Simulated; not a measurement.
The nobelium ion No30+, configuration [Xe] 4f14 5d2 6s2 (not the ground configuration). All-electron calculation, Dirac Kohn-Sham, PBE, spin-unpolarised, spherical densities, point nucleus; open shells are shared between the two j in proportion to 2j + 1. Program: a radial shooting solver on a logarithmic mesh with Libxc functionals.

Unscreened Slater integrals over Kohn-Sham orbitals (eV). Large and small components are both included.

\begin{tabular}{lr}
integral & value \\ \hline
F0(6s1/2,6s1/2) & 27.483 \\
F0(6s1/2,5d5/2) & 31.144 \\
G2(6s1/2,5d5/2) & 5.3885 \\
F0(6s1/2,5d3/2) & 31.359 \\
G2(6s1/2,5d3/2) & 4.9212 \\
F0(6s1/2,5p3/2) & 31.637 \\
G1(6s1/2,5p3/2) & 3.9169 \\
F0(5d5/2,5d5/2) & 38.887 \\
F2(5d5/2,5d5/2) & 20.549 \\
F4(5d5/2,5d5/2) & 14.247 \\
F0(5d5/2,5d3/2) & 39.380 \\
F2(5d5/2,5d3/2) & 20.775 \\
G2(5d5/2,5d3/2) & 20.666 \\
G4(5d5/2,5d3/2) & 14.333 \\
F0(5d5/2,5p3/2) & 40.025 \\
F2(5d5/2,5p3/2) & 21.184 \\
G1(5d5/2,5p3/2) & 26.847 \\
G3(5d5/2,5p3/2) & 17.161 \\
F0(5d3/2,5d3/2) & 39.904 \\
F2(5d3/2,5d3/2) & 21.063 \\
F0(5d3/2,5p3/2) & 40.582 \\
F2(5d3/2,5p3/2) & 21.536 \\
G1(5d3/2,5p3/2) & 27.316 \\
G3(5d3/2,5p3/2) & 17.502 \\
F0(5p3/2,5p3/2) & 41.326 \\
F2(5p3/2,5p3/2) & 22.166 \\
\end{tabular}

Cost: the run behind this needed 0.22 s of wall time on one thread (processor not recorded).
